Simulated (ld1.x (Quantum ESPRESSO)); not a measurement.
hafnium (Hf) RRKJ: all-electron and pseudo phase curves

hafnium, norm-conserving RRKJ (Kleinman–Bylander form), made with ld1.x (Quantum ESPRESSO) 7.5 (PBE, scalar-relativistic). Core [Kr] 4d10 4f14, reference 5s2 5p6 5d2 6s2 6p0. Waves: 5s (bound): rc 1.10 bohr; 5d (bound): rc 2.85 bohr; 5f channel at 0.45 Ry: rc 2.35 bohr; 5p (bound): rc 1.45 bohr. Local part: the p channel. Core correction: a·sin(br)/r model core inside 0.85 bohr. rho0 = 0.02.

Occupied shells without a wave of their own: 6s. They enter only through the test configuration that unscreens the potential, and ld1.x also counts them in the model core charge.

The phase is arctan(r·u′/u) with u = r·R(r), unwrapped; energies in Ry, scanned from -7 to 5 Ry. A pole is an energy at which the radial function vanishes at the test radius. The pseudo phase is shifted by a multiple of π to meet the all-electron one at the reference energy, and phase errors are pseudo minus all-electron; the curves can meet again beyond the range given. Levels narrower than the energy grid can be missing from the lists of poles.

```csv
channel,radius (bohr),reference energy (Ry),"poles, all-electron","poles, pseudo",unbroken range about the reference energy with phases within 0.05 rad,phase error 1 Ry above the reference energy (rad)
s,3.09,-4.93,"-4.92, 1.20","-4.92, 0.76, 2.69",below -0.8,-0.000
p,3.09,-2.61,"-2.58, 2.45","-2.58, 2.39",below 4.5,-0.000
d,3.09,-0.20,"0.24, 4.69",0.24,below 1.5,+0.008
f,3.09,0.45,"-1.22, 2.97",2.72,-1.2 to 1.3,-0.070
```

The potential misses its own reference levels by up to 0.4 eV. ld1.x takes every shell without a wave as core, so the model core holds the 6s electrons as well and exchange and correlation see them twice. This cancels in the reference configuration, but the file is broken for other ones, and its errors say nothing about a proper core correction.

Phases in the f channel:

| E (Ry) | all-electron | pseudo |
| --- | --- | --- |
| -7.00 | 1.454 | -1.688 |
| -6.74 | 1.452 | -1.690 |
| -6.48 | 1.450 | -1.692 |
| -6.22 | 1.447 | -1.694 |
| -5.96 | 1.445 | -1.697 |
| -5.70 | 1.442 | -1.699 |
| -5.44 | 1.440 | -1.702 |
| -5.18 | 1.437 | -1.705 |
| -4.92 | 1.434 | -1.708 |
| -4.66 | 1.430 | -1.711 |
| -4.40 | 1.427 | -1.714 |
| -4.14 | 1.423 | -1.718 |
| -3.88 | 1.419 | -1.722 |
| -3.62 | 1.414 | -1.727 |
| -3.36 | 1.409 | -1.732 |
| -3.10 | 1.404 | -1.737 |
| -2.84 | 1.398 | -1.743 |
| -2.58 | 1.391 | -1.750 |
| -2.32 | 1.384 | -1.757 |
| -2.06 | 1.375 | -1.765 |
| -1.80 | 1.365 | -1.775 |
| -1.54 | 1.351 | -1.786 |
| -1.28 | 1.305 | -1.798 |
| -1.02 | -1.807 | -1.814 |
| -0.76 | -1.829 | -1.832 |
| -0.50 | -1.853 | -1.855 |
| -0.24 | -1.884 | -1.885 |
| 0.02 | -1.925 | -1.926 |
| 0.28 | -1.983 | -1.983 |
| 0.54 | -2.073 | -2.073 |
| 0.80 | -2.229 | -2.231 |
| 1.06 | -2.547 | -2.561 |
| 1.32 | -3.206 | -3.262 |
| 1.58 | -3.925 | -3.992 |
| 1.84 | -4.294 | -4.345 |
| 2.10 | -4.473 | -4.516 |
| 2.36 | -4.576 | -4.618 |
| 2.62 | -4.645 | -4.689 |
| 2.88 | -4.697 | -4.746 |
| 3.14 | -4.741 | -4.799 |
| 3.40 | -4.781 | -4.857 |
| 3.66 | -4.823 | -4.928 |
| 3.92 | -4.871 | -5.034 |
| 4.18 | -4.934 | -5.229 |
| 4.44 | -5.028 | -5.700 |
| 4.70 | -5.200 | -6.662 |
| 4.96 | -5.614 | -7.258 |

Cost: the calculation behind this took 2.3 s of wall time on one thread (processor not recorded).
